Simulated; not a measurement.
Results at the PBE0-D4/def2-TZVP geometry: HOMO energy (PBE0/def2-TZVPP) -6.56 eV; HOMO–LUMO gap (PBE/def2-TZVPP) 4.16 eV; LUMO energy (ωB97M-V/def2-TZVPP) 1.21 eV.

Each molecule was computed in one conformer, which needn't be the lowest.

**Question.** Which molecule gave them?
A. `FB1CS1`
B. `N[SiH]1[SiH2]CS1`
C. `BSCO`
D. `O[SiH]1CCO1`

**Answer.** B. The others give `BSCO`: -8.08, 4.50, 0.63; `FB1CS1`: -7.71, 5.04, 1.50; `O[SiH]1CCO1`: -7.99, 6.42, 2.24.

Wall-clock times of runs on species here: PBE0-D4/def2-TZVP vibrational analysis (2 runs), 62 s to 2 min each. They ran on 2 threads of Arm Neoverse V1. Shared hosts; development build.
